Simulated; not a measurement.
C₂H₉AlN, that is [Al(NMe2)H3]- with one electron fewer. Total charge 0; doublet. Geometry PBE-D4/def2-SVPD, that of the charge -1 singlet; atoms count from 1.

```xyz
13

Al    0.6564   -1.5350   -0.5953
N    -0.2317   -0.0132    0.1292
C    -0.9433    0.9033   -0.7122
C     0.2263    0.6064    1.3378
H    -1.8370    1.3505   -0.1943
H    -1.3108    0.3900   -1.6249
H    -0.3247    1.7857   -1.0547
H     0.7462   -0.1323    1.9824
H     0.9453    1.4628    1.1694
H    -0.6190    1.0424    1.9398
H    -0.3648   -2.1863   -1.7174
H     0.9688   -2.5479    0.6708
H     2.0883   -1.1265   -1.3307
```

**Question.** Estimate the Mulliken populations from the PBE0/def2-TZVPD orbitals of the program.

**Answer.** 
| atom | charge (e) | spin (α − β) |
| --- | --- | --- |
| Al1 | 0.15 | -0.02 |
| N2 | 0.33 | 0.75 |
| C3 | -0.77 | -0.04 |
| C4 | -0.77 | -0.04 |
| H5 | 0.26 | 0.04 |
| H6 | 0.26 | 0.00 |
| H7 | 0.26 | 0.05 |
| H8 | 0.26 | 0.00 |
| H9 | 0.26 | 0.05 |
| H10 | 0.26 | 0.04 |
| H11 | -0.17 | 0.02 |
| H12 | -0.17 | 0.02 |
| H13 | -0.13 | 0.14 |
Mulliken values depend strongly on the basis. With diffuse functions, as here, like atoms can get unlike values, and bond orders can come out too low or too high.

**Question.** Where does the spin sit?

**Answer.** Summed by element: Al -0.02, N 0.75, C -0.09, H 0.35, of 1 unpaired in all. Largest on single atoms: N2 0.75, H13 0.14, H7 0.05.

**Question.** And the Mayer bond orders between heavy atoms (over 0.3)?

**Answer.** Al1–N2 0.87 (1.91 Å); N2–C3 1.01 (1.43 Å); N2–C4 1.01 (1.43 Å).
